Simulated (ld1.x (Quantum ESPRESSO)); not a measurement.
**LDA (PZ) TM dataset for Lu, scalar-relativistic all-electron reference.**

ld1.x (Quantum ESPRESSO) 7.5 input, shortened:

```
&input
   title='Lu', zed=71., rel=1, dft='PZ', iswitch=3,
   config='[Xe] 4f14 5d1 6s1.5 6p0'
 /
 &inputp
   pseudotype=2, tm=.true., lloc=0,
   nlcc=.false.
 /
4
5P  2  1   6.00   0.00  2.15  2.15  0.0
5D  3  2   1.00   0.00  2.45  2.45  0.0
4F  4  3  14.00   0.00  1.10  1.10  0.0
5S  1  0   2.00   0.00  1.90  1.90  0.0
 &test
   configts(1)='4f14 5s2 5p6 5d1 6s1.5 6p0'
 /
```

Occupied shells without a wave of their own: 6s. They enter only through the test configuration that unscreens the potential.

All-electron outer shells of the reference configuration (LDA (PZ), scalar-relativistic, ld1.x):

| shell | level (eV) | outermost node (bohr) | outermost maximum (bohr) |
| --- | --- | --- | --- |
| 4p | -360.70 | 0.25 | 0.47 |
| 4d | -194.94 | 0.23 | 0.48 |
| 5s | -64.42 | 0.57 | 1.04 |
| 5p | -35.01 | 0.61 | 1.19 |
| 4f | -13.03 | – | 0.47 |
| 6s | -7.55 | 1.41 | 2.97 |
| 5d | -4.88 | 0.68 | 1.82 |
| 6p | -3.68 | 1.72 | 4.00 |

Q: Does the generator finish with these settings?

A: No. ld1.x (Quantum ESPRESSO) 7.5 stopped with "run_pseudo: Errors in PS-KS equation": the pseudo-atom solver did not find the valence states with the expected number of nodes, which is the usual sign of a ghost state. Before that it printed "Warning: n=4, l=3 expected 0 nodes, found 1".

The run behind this lasted 0.81 s of wall time on one thread (processor not recorded).
